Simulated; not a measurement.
The thallium ion Tl76+, 5 electrons, occupied as [He] 2s1.5 2p1 3d0.5 (fractional occupations, a model configuration).

Method: scalar-relativistic Kohn-Sham, PBE, spin-unpolarised, spherical densities, finite nucleus; Fermi nuclear charge, rms radius 5.4759 fm; computed with a radial shooting solver on a logarithmic mesh with Libxc functionals.

Energy parts (Ry):
part                       energy
total                 -19003.7069
kinetic                22977.8887
electron-nucleus      -42376.0466
Hartree                  563.7097
exchange-correlation    -169.2588

Orbitals (lengths in bohr, moments of r in powers of bohr; r(max) is where P^2 peaks):
| orbital | occ. | eigenvalue (Ry) | r(max) | <r^2> |
|---|---|---|---|---|
| 1s | 2 | -6992.339 | 0.01002 | 0.0003662 |
| 2s | 1.5 | -1725.351 | 0.05681 | 0.005194 |
| 2p | 1 | -1581.221 | 0.04672 | 0.004287 |
| 3s | 0 | -733.6768 | 0.1490 | 0.02767 |
| 3p | 0 | -691.1221 | 0.1452 | 0.02683 |
| 3d | 0.5 | -664.4596 | 0.1130 | 0.02014 |

The highest occupied level is 3d at -9040.4 eV. The configuration is held as typed, so some empty levels lie below it. The electron density at the nucleus is 2.573e+06 e/bohr^3 (large components only). The density falls to 0.001 e/bohr^3 at r = 0.41 bohr.

Cost: the run behind this took 0.06 s of wall time on one thread (processor not recorded).
